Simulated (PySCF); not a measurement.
## Core levels of SMILES [BH2][SnH2][CH3], CH7BSn

Cartesian coordinates in Å; atom numbers follow the order of the lines, from 1:
```xyz
10

B     1.9349   -0.0959   -0.0296
Sn   -0.0462    0.9309    0.2736
C    -1.6497   -0.4470   -0.1952
H     2.4310   -0.7624    0.8476
H     2.5155   -0.0309   -1.0873
H    -0.2734    1.4537    1.8980
H    -0.2351    2.3106   -0.7385
H    -1.5834   -0.7638   -1.2451
H    -1.5917   -1.3318    0.4536
H    -2.6137    0.0545   -0.0326
```

Calculated values (PySCF integrals, density fitting): core levels, PBE0/pcJ-1 (dyall-v2z on Sn), gas phase, finite nuclei, structure from PBE0-D3(BJ)/def2-SVP.

Spinor energies are not binding energies: they lack relaxation and carry the functional's self-interaction error, while the splittings of deep shells compare well with spectra.

(1) List the spinor energies −ε of Sn2 between 25 eV and 9 keV with their spin–orbit splittings (2c X2C, spin–orbit coupling included (SNSO)).

(2) What binding energies does ΔSCF with one localised hole give?

Answers

(1) 
```json
{"shell": "2s", "−ε (eV)": "4409.1", "splitting (eV)": ""}
{"shell": "2p1/2", "−ε (eV)": "4115.1", "splitting (eV)": "230.21"}
{"shell": "2p3/2", "−ε (eV)": "3884.9", "splitting (eV)": ""}
{"shell": "3s", "−ε (eV)": "860.6", "splitting (eV)": ""}
{"shell": "3p1/2", "−ε (eV)": "741.0", "splitting (eV)": "42.51"}
{"shell": "3p3/2", "−ε (eV)": "698.5", "splitting (eV)": ""}
{"shell": "3d3/2", "−ε (eV)": "487.8", "splitting (eV)": "8.64"}
{"shell": "3d5/2", "−ε (eV)": "479.1", "splitting (eV)": ""}
{"shell": "4s", "−ε (eV)": "139.92", "splitting (eV)": ""}
{"shell": "4p1/2", "−ε (eV)": "99.63", "splitting (eV)": "7.67"}
{"shell": "4p3/2", "−ε (eV)": "91.96", "splitting (eV)": ""}
{"shell": "4d3/2", "−ε (eV)": "28.61", "splitting (eV)": "1.07"}
{"shell": "4d5/2", "−ε (eV)": "27.54", "splitting (eV)": ""}
```

(2) 
| atom | line | binding energy (eV) | −ε less binding energy (eV) | partner line (eV) |
| --- | --- | --- | --- | --- |
| Sn2 | 3d5/2 | 489.72 | -10.58 | 3d3/2 498.36 |

−ε falls short of the binding energy where the functional's self-interaction lifts the orbital by more than relaxation lowers the ion. The partner line adds the orbital splitting. Absolute values are off by a few eV, shifts between compounds are better.

The PySCF run behind this (10 atoms in its input) needed 60 s on one thread of Arm Neoverse V2, with a peak memory of 1.1 GiB. The host was shared, so the time is rough.
